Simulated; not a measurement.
Reactions of `CC1=CC1C`.

Isolated molecules relaxed with PBE0-D4/def2-TZVP; ΔE leaves out vibrations. CBS: MP2 limit from def2 TZ/QZ plus the TZ coupled-cluster correction, frozen cores. Functionals use def2-TZVPP. Elements past krypton have def2 core potentials. For As, Cd, Ge outer-core shells are correlated without core-valence functions, which leaves a few kJ/mol of doubt a bond. Scalar relativity is left out up to krypton. One conformer a species, not always the lowest.

| reaction | CCSD(T)/CBS(def2) (kJ/mol) |
| --- | --- |
| `CC1=CC1C` + `[SiH3]C[AsH2]` → `C[AsH]C[SiH3]` + `CC1C=C1` | 7 |
| `CC1=CC1C` + `S[S][GeH3]` → `CS[S][GeH3]` + `CC1C=C1` | ? |
| `CC1=CC1C` + `C#C[SiH](O)F` → `C#C[SiH](F)OC` + `CC1=CC1` | 63 |
| `CC1=CC1C` + `[F][Cd][SH]` → `C[S][Cd][F]` + `CC1=CC1` | 33 |

Task: Fill in the missing values. (An estimate is asked.)

Result: the program gave: `CC1=CC1C` + `S[S][GeH3]` → `CS[S][GeH3]` + `CC1C=C1`: +16.3 kJ/mol.

Largest T1 diagnostic: 0.016, for `[F][Cd][SH]`.

Wall times of runs on species here: PBE0-D4/def2-TZVP vibrational analysis (10 runs), 13 s to 3.7 min each. They ran on 2 to 4 threads of various AMD EPYC, Arm Neoverse and Intel Xeon processors. Shared hosts; development build.
